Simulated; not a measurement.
CH3FSiZn: where a starting geometry ends

The starting geometry of this gas-phase singlet was optimised with GFN2-xTB.

```xyz
7

C    -0.2564    0.1604   -0.8066
F     2.1196   -1.0216   -1.2615
Si    1.3679   -0.3731    0.0834
Zn    0.7316   -2.6187    0.6001
H    -1.0734   -0.5412   -0.6278
H    -0.5930    1.1321   -0.4506
H    -0.1127    0.2364   -1.8836
```

**Question.** Predict what it relaxes into with B3LYP-D3(BJ)/def2-SVP.

**Answer.** It keeps its links, though one stretches towards breaking. Distances that change by over a tenth: Si3–Zn4 (2.39 → 2.75 Å).

The energy falls by 0.33 eV over 15 steps:

| step | E − E(last) (eV) |
| --- | --- |
| 1 | 0.331 |
| 3 | 0.067 |
| 4 | 0.046 |
| 6 | 0.032 |
| 7 | 0.024 |
| 9 | 0.009 |
| 10 | 0.003 |
| 12 | 0.001 |
| 13 | 0.000 |
| 15 | 0.000 |

Final geometry (Å):

```yaml
atoms:
  - { symbol: C, position_ang: [-0.2972, 0.1164, -0.7911] }
  - { symbol: F, position_ang: [2.3477, -0.4188, -1.0947] }
  - { symbol: Si, position_ang: [1.2748, -0.4122, 0.1658] }
  - { symbol: Zn, position_ang: [0.6856, -3.0931, 0.3398] }
  - { symbol: H, position_ang: [-1.2201, -0.0432, -0.2088] }
  - { symbol: H, position_ang: [-0.2117, 1.2030, -0.9856] }
  - { symbol: H, position_ang: [-0.3956, -0.3778, -1.7719] }
```

No frequencies were run, so the end isn't proven a minimum. Run with an electronic-structure code, 11 s on 2 threads of AMD EPYC 9B45 (Zen 5), on a shared host.
